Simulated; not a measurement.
The numbers below are computed, except where a source is named.
Sc, 21 electrons, occupied as [Ar] 3d1 4s2. Level of theory: scalar-relativistic Kohn-Sham, r2SCAN, spin-polarised, spherical densities, finite nucleus; open shells are filled with parallel spins first; meta-GGA in the generalised Kohn-Sham scheme; Fermi nuclear charge, rms radius 3.5459 fm (a radial shooting solver on a logarithmic mesh with Libxc functionals).

Unscreened Slater integrals over Kohn-Sham orbitals (hartree). They are taken over the spin-up orbitals. Empty in this configuration: 4p.

integral,value
"F0(3d,3d)",0.51640
"F2(3d,3d)",0.22709
"F4(3d,3d)",0.13920
"F0(3d,4s)",0.29839
"G2(3d,4s)",0.057946
"F0(3d,3p)",0.61749
"F2(3d,3p)",0.27730
"G1(3d,3p)",0.34357
"G3(3d,3p)",0.20419
"F0(3d,3s)",0.63606
"G2(3d,3s)",0.25424
"F0(3d,4p)",0.24442
"F2(3d,4p)",0.063567
"G1(3d,4p)",0.040275
"G3(3d,4p)",0.029007
"F0(4s,4s)",0.24488
"F0(4s,3p)",0.31509
"G1(4s,3p)",0.018044
"F0(4s,3s)",0.31704
"G0(4s,3s)",0.012265
"F0(4s,4p)",0.21416
"G1(4s,4p)",0.13735
"F0(3p,3p)",0.77345
"F2(3p,3p)",0.38879
"F0(3p,3s)",0.80369
"G1(3p,3s)",0.53463
"F0(3p,4p)",0.25386
"F2(3p,4p)",0.039976
"G0(3p,4p)",0.0094068
"G2(3p,4p)",0.010690
"F0(3s,3s)",0.83772
"F0(3s,4p)",0.25506
"G1(3s,4p)",0.011488
"F0(4p,4p)",0.19336
"F2(4p,4p)",0.10161

Derived for the open shells (J is the average intra-shell exchange parameter used in DFT+U). 3d: Racah B = F2/49 - 5 F4/441 = 0.003056 hartree, C = 35 F4/441 = 0.01105 hartree, C/B = 3.61, F4/F2 = 0.613, J = (F2 + F4)/14 = 0.02616 hartree.

Run time: the run behind this took 0.2 s of wall time on one thread (processor not recorded).
